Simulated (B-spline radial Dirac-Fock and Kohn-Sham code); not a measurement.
**Rf¹⁰³⁺: scattering cross sections and density moments**

System: Rf¹⁰³⁺ in the configuration 1s1 (predicted ground configuration).

The computed values come from a radial finite-basis atomic code: Dirac-Fock orbitals of the configuration average with a finite nucleus.

```
Sum of ⟨r⟩                          : 0.01113 bohr
Sum of ⟨r²⟩                         : 0.0001773 bohr²
Sum of ⟨1/r⟩                        : 157.15 per bohr
Langevin diamagnetic susceptibility : -0.000140 × 10⁻⁶ cm³/mol
Lamb shielding (α²/3)Σ⟨1/r⟩         : 2790 ppm
```

Coherent scattering is the Thomson cross section weighted by f₀², without anomalous dispersion; incoherent scattering is Klein-Nishina weighted by S. The Lamb formula is the non-relativistic shielding expression. Electron correlation is left out. A dash stands where the photon energy is too low for the impulse approximation behind that column.

| hν (keV) | coherent (b) | incoherent (b) | incoherent per electron (b) |
| --- | --- | --- | --- |
| 1 | 0.6652 | – | – |
| 5 | 0.6651 | – | – |
| 10 | 0.6647 | – | – |
| 20 | 0.6630 | – | – |
| 30 | 0.6602 | – | – |
| 50 | 0.6514 | – | – |
| 100 | 0.6131 | – | – |
| 200 | 0.4960 | – | – |
